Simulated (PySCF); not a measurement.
## Sm(II) with different ligands

Computed with PySCF 2.14.0, PBE0, def2-SVP on the ligands, density fitting, scalar-relativistic core potentials, no spin-orbit coupling, vacuum. The metal has lcecp-0-SVP with ECP52. Each complex is relaxed within the symmetry of a template of the same shape. Distances are means of the shortest metal–ligand contacts, charges and spins Mulliken's; removal energies are rigid, with the ligand's formal charge and no counterpoise, so too large; for an anion taken off a cation in vacuum most of it is the attraction of opposite charges, and multiply charged cations can part far more cheaply with an electron moved from ligand to metal. lcecp potentials hold a fixed number of 4f electrons in the core, out of states, spins and gaps. Ligands: MeCN acetonitrile.

```csv
complex,point group,M–first ligand (Å),charge on M (e),removal of one first-named ligand (eV),"strongest infrared band, degenerate modes summed (cm⁻¹)",unstable modes (below −25 cm⁻¹)
[Sm(H2CO)]2+,C2v,2.361,1.75,2.59,1760,0
[Sm(H2O)]2+,C2v,2.441,1.78,2.40,574,0
[Sm(HCN)]2+,C∞v,2.532,1.78,2.40,2242,0
[Sm(CO)]2+,C∞v,2.873,1.83,1.03,2385,0
[Sm(NH3)]2+,C3v,2.599,1.72,2.63,–,0
[Sm(MeCN)]2+,C3v,2.462,1.72,3.09,–,0
```

Q: A further member has point group C3v, M–first ligand (Å) 3.160, charge on M (e) 1.65, removal of one first-named ligand (eV) 1.96, unstable modes (below −25 cm⁻¹) 0. Which complex is it?

A: [Sm(PH3)]2+. This is one of several that fit.

One start shape was tried for each, so a minimum needn't be the lowest isomer.

Cost: 28 timed runs behind this (inputs of 3 to 7 atoms) took 0.1 to 39 s of wall time each (median 6.8 s), on 2 threads of various AMD EPYC, Arm Neoverse and Intel Xeon processors. The hosts were shared with other jobs, which can slow a run.
